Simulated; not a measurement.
Harmonic frequencies (cm⁻¹) at PBE0-D4/def2-TZVP from the program: 120, 236, 253, 314, 348, 459, 465, 623, 685, 690, 814, 964, 996, 1106, 1177, 1897, 3530, 3917.

Each molecule was computed in one conformer, which needn't be the lowest.

Which molecule is it?
A. `CC(=N)S`
B. `[CH3][Ge]([F])([F])[AlH2]`
C. `C=C1CS1`
D. `O=C1N[Si]1(O)F`

D.

Wall times of runs on species here: PBE0-D4/def2-TZVP vibrational analysis (4 runs), 47 s to 2.7 min each. They ran on 2 to 4 threads of various AMD EPYC and Arm Neoverse processors. Shared hosts; development build.
